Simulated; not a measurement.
Ionisation ladder of platinum, from Pt66+ to Pt77+. Each ion is in the ground configuration listed by NIST, and IE = E(next ion) - E(this ion), with E = 0 for the bare nucleus. Method: non-relativistic Kohn-Sham, PBE, spin-polarised, spherical densities, point nucleus; open shells are filled with parallel spins first (spin-orbit coupling, left out, can overturn this in heavy ions); relativity is left out, which matters for an element this heavy; computed with a radial shooting solver on a logarithmic mesh with Libxc functionals.

species  configuration  E (hartree)  IE, Delta-SCF (eV)  -e(HOMO) (eV)     HOMO  <r> HOMO (bohr)  IE, NIST (eV)    kind  error (eV)
Pt66+         [Ne] 3s2  -12040.8079              7314.1         7260.1       3s            0.188           7960  theory      -645.9
Pt67+         [Ne] 3s1  -11772.0180              7443.4         7389.0    3s up            0.187           8100  theory      -656.6
Pt68+             [Ne]  -11498.4785             17336.8        17171.5       2p           0.0679          17540  theory      -203.2
Pt69+     [He] 2s2 2p5  -10861.3615             17665.4        17501.8  2p down           0.0675          17890  theory      -224.6
Pt70+     [He] 2s2 2p4  -10212.1688             17987.7        17828.1  2p down           0.0672          18280  theory      -292.3
Pt71+     [He] 2s2 2p3   -9551.1318             18425.7        18256.0    2p up           0.0667          18630  theory      -204.3
Pt72+     [He] 2s2 2p2   -8874.0005             18762.7        18594.9    2p up           0.0664          20840  theory     -2077.3
Pt73+     [He] 2s2 2p1   -8184.4822             19093.2        18929.5    2p up           0.0661          21280  theory     -2186.8
Pt74+         [He] 2s2   -7482.8205             19550.6        19429.5       2s           0.0784          21840  theory     -2289.4
Pt75+         [He] 2s1   -6764.3510             19863.0        19741.5    2s up           0.0781        22205.7  theory     -2342.7
Pt76+             [He]   -6034.4002               81441          80960       1s           0.0193        88955.1  theory     -7514.0
Pt77+              1s1   -3041.4951               82763          82278    1s up           0.0192        90659.8  theory     -7896.5

Reference values: NIST Atomic Spectra Database (exp. = measured, semi-emp. = semi-empirical, theory = theoretical value adopted there). The ionisation energy per charge of the ion left behind rises most, in proportion, at Pt76+ ([He]), from 261.35 to 1057.7 eV. Relativity is left out here, which matters for elements this heavy. Open shells are spherical and high-spin; term and fine-structure splittings are not resolved.

Run times: 12 timed runs behind this needed 0.02 to 0.06 s of wall time each (median 0.05 s), on one thread (processor not recorded).
